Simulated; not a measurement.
Co(CCH)(CO)4 (C₆HCoO₄). Charge 0, multiplicity 1. Geometry PBE-D4/def2-SVP.

```xyz
12

Co   -0.0572   -0.1408   -0.5069
C     0.1477    0.3640    1.3099
C     0.2805    0.6909    2.4879
H     0.3973    0.9786    3.5238
C    -0.2496   -0.6157   -2.2114
O    -0.3745   -0.9237   -3.3164
C    -0.9456    1.4223   -0.6253
O    -1.5026    2.4322   -0.6383
C    -0.9028   -1.5653    0.2015
O    -1.4330   -2.4526    0.7133
C     1.7444   -0.1126   -0.5017
O     2.8954   -0.0772   -0.4363
```

The 6-31G sets use Cartesian d functions. B3LYP takes the VWN-RPA correlation.

Q: Estimate the orbital energies around the gap (eV) with HF/STO-3G, HF/6-31G, BLYP-D4/def2-TZVP, r2SCAN-D4/def2-TZVP, B3LYP-D4/6-31G.

A: 
```json
{"orbital": "HOMO−9", "HF/STO-3G": "-15.07", "HF/6-31G": "-17.71", "BLYP-D4/def2-TZVP": "-11.38", "r2SCAN-D4/def2-TZVP": "-11.95", "B3LYP-D4/6-31G": "-13.01"}
{"orbital": "HOMO−8", "HF/STO-3G": "-14.75", "HF/6-31G": "-17.66", "BLYP-D4/def2-TZVP": "-11.29", "r2SCAN-D4/def2-TZVP": "-11.87", "B3LYP-D4/6-31G": "-12.84"}
{"orbital": "HOMO−7", "HF/STO-3G": "-14.11", "HF/6-31G": "-17.47", "BLYP-D4/def2-TZVP": "-11.29", "r2SCAN-D4/def2-TZVP": "-11.87", "B3LYP-D4/6-31G": "-12.84"}
{"orbital": "HOMO−6", "HF/STO-3G": "-12.28", "HF/6-31G": "-15.02", "BLYP-D4/def2-TZVP": "-9.39", "r2SCAN-D4/def2-TZVP": "-9.88", "B3LYP-D4/6-31G": "-10.44"}
{"orbital": "HOMO−5", "HF/STO-3G": "-12.03", "HF/6-31G": "-15.02", "BLYP-D4/def2-TZVP": "-8.19", "r2SCAN-D4/def2-TZVP": "-8.66", "B3LYP-D4/6-31G": "-9.36"}
{"orbital": "HOMO−4", "HF/STO-3G": "-10.84", "HF/6-31G": "-13.41", "BLYP-D4/def2-TZVP": "-8.19", "r2SCAN-D4/def2-TZVP": "-8.66", "B3LYP-D4/6-31G": "-9.36"}
{"orbital": "HOMO−3", "HF/STO-3G": "-8.98", "HF/6-31G": "-11.27", "BLYP-D4/def2-TZVP": "-6.90", "r2SCAN-D4/def2-TZVP": "-7.28", "B3LYP-D4/6-31G": "-7.81"}
{"orbital": "HOMO−2", "HF/STO-3G": "-7.60", "HF/6-31G": "-11.27", "BLYP-D4/def2-TZVP": "-6.90", "r2SCAN-D4/def2-TZVP": "-7.28", "B3LYP-D4/6-31G": "-7.81"}
{"orbital": "HOMO−1", "HF/STO-3G": "-7.35", "HF/6-31G": "-9.71", "BLYP-D4/def2-TZVP": "-6.02", "r2SCAN-D4/def2-TZVP": "-6.39", "B3LYP-D4/6-31G": "-6.92"}
{"orbital": "HOMO", "HF/STO-3G": "-3.51", "HF/6-31G": "-9.70", "BLYP-D4/def2-TZVP": "-6.02", "r2SCAN-D4/def2-TZVP": "-6.39", "B3LYP-D4/6-31G": "-6.92"}
{"orbital": "LUMO", "HF/STO-3G": "5.38", "HF/6-31G": "1.86", "BLYP-D4/def2-TZVP": "-2.83", "r2SCAN-D4/def2-TZVP": "-2.85", "B3LYP-D4/6-31G": "-1.85"}
{"orbital": "LUMO+1", "HF/STO-3G": "5.41", "HF/6-31G": "1.86", "BLYP-D4/def2-TZVP": "-2.42", "r2SCAN-D4/def2-TZVP": "-2.42", "B3LYP-D4/6-31G": "-1.85"}
{"orbital": "LUMO+2", "HF/STO-3G": "5.96", "HF/6-31G": "2.56", "BLYP-D4/def2-TZVP": "-2.42", "r2SCAN-D4/def2-TZVP": "-2.42", "B3LYP-D4/6-31G": "-1.67"}
{"orbital": "LUMO+3", "HF/STO-3G": "6.11", "HF/6-31G": "2.56", "BLYP-D4/def2-TZVP": "-2.02", "r2SCAN-D4/def2-TZVP": "-1.99", "B3LYP-D4/6-31G": "-1.36"}
{"orbital": "LUMO+4", "HF/STO-3G": "6.78", "HF/6-31G": "2.58", "BLYP-D4/def2-TZVP": "-2.01", "r2SCAN-D4/def2-TZVP": "-1.99", "B3LYP-D4/6-31G": "-1.36"}
{"orbital": "LUMO+5", "HF/STO-3G": "6.85", "HF/6-31G": "3.31", "BLYP-D4/def2-TZVP": "-1.92", "r2SCAN-D4/def2-TZVP": "-1.82", "B3LYP-D4/6-31G": "-1.31"}
```

Run times: 5 timed runs behind this (inputs of 12 atoms) took 2.2 to 7 s of wall time each (median 3 s), on 2 threads of AMD EPYC 7R13, plus one NVIDIA H100 GPU for 2 of the runs. Among them: r2SCAN-D4/def2-TZVP single point, 3 s on one NVIDIA H100 GPU, with 2 threads; BLYP-D4/def2-TZVP single point, 3.2 s on one NVIDIA H100 GPU, with 2 threads; B3LYP-D4/6-31G single point, 7 s on 2 threads. Launch command of the longest: `dft run in.yaml --threads 2 --pin off --events-out ev --progress --plain --max-ram 22528MiB --backend cpu`. This isn't a like-for-like benchmark. The hosts and some GPUs were shared with other jobs. The program was a development build.
